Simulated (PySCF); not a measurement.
ClCuH₂O, multiplicity 1. Atoms are numbered in the order given.

```xyz
5

Cu     0.2671     0.0224     0.0000
Cl    -1.8210    -0.0227     0.0000
O      2.2373     0.0514     0.0000
H      2.6562    -0.3380     0.7775
H      2.6562    -0.3380    -0.7775
```

Geometry: B3LYP-D3(BJ)/def2-TZVP. The multiplicity is an assumed one; other spin states were not compared.

All values below come from PBE/def2-TZVPD (PySCF).

Mulliken values depend strongly on the basis, most of all with diffuse functions as here. ESP charges are fitted to the potential on shells at 1.4 to 2.0 van der Waals radii. Atomic charges (e):

| atom | IAO | Mulliken | ESP fit | meta-Löwdin |
|---|---|---|---|---|
| Cu1 | 0.52 | -0.15 | ___ | 0.51 |
| Cl2 | -0.64 | -0.15 | ___ | -0.62 |
| O3 | -0.67 | -0.38 | ___ | -0.64 |
| H4 | 0.40 | 0.34 | ___ | 0.38 |
| H5 | 0.40 | 0.34 | ___ | 0.38 |

Q: Complete the blanks. (Estimate from the structure and the level; the computed values follow.)

A: 
- Cu1, ESP fit: 0.22
- Cl2, ESP fit: -0.45
- O3, ESP fit: -0.48
- H4, ESP fit: 0.36
- H5, ESP fit: 0.36
